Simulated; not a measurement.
Basis sets compared for Au(PMe3)H (C3H10AuP). Total charge 0; singlet. Geometry PBE0-D4/def2-SVP. The program on 4 threads of Arm Neoverse V1 on a shared host; times are rough, and most runs start from earlier orbitals.

```xyz
15

Au    0.735    2.150   -1.339
C    -0.654    0.557    1.499
C    -1.180   -0.802   -0.973
C     1.425   -0.952    0.220
P     0.080    0.232   -0.145
H    -0.940   -0.378    2.006
H    -1.542    1.194    1.379
H     0.073    1.102    2.118
H    -2.081   -0.198   -1.155
H    -0.792   -1.134   -1.947
H    -1.445   -1.681   -0.366
H     1.879   -1.287   -0.724
H     2.203   -0.446    0.809
H     1.054   -1.826    0.778
H     1.184    3.468   -2.161
```

In the def2 sets Au takes a core potential; there is no spin–orbit coupling. No other spin state of charge 0 was run.

Binding counts from free atoms (Au doublet, C triplet, P quartet, H doublet) in the same basis, without a counterpoise term.

```csv
level,functions,energy (Eh),HOMO (eV),LUMO (eV),binding per atom (eV),wall time
PBE-D4/def2-SVP,142,-596.9903,-5.44,-0.64,3.67,1.6 s
PBE0-D4/def2-SVP,142,-597.0020,-6.43,0.04,3.63,2.2 s
```

Q: Estimate the rows for PBE-D4/def2-TZVP (with forces), PBE0-D4/def2-TZVP.

A: 
```csv
level,functions,energy (Eh),HOMO (eV),LUMO (eV),binding per atom (eV),wall time
PBE-D4/def2-TZVP (with forces),230,-597.2577,-5.49,-0.85,3.67,3.3 s
PBE0-D4/def2-TZVP,230,-597.2641,-6.47,-0.15,3.63,4 s
```
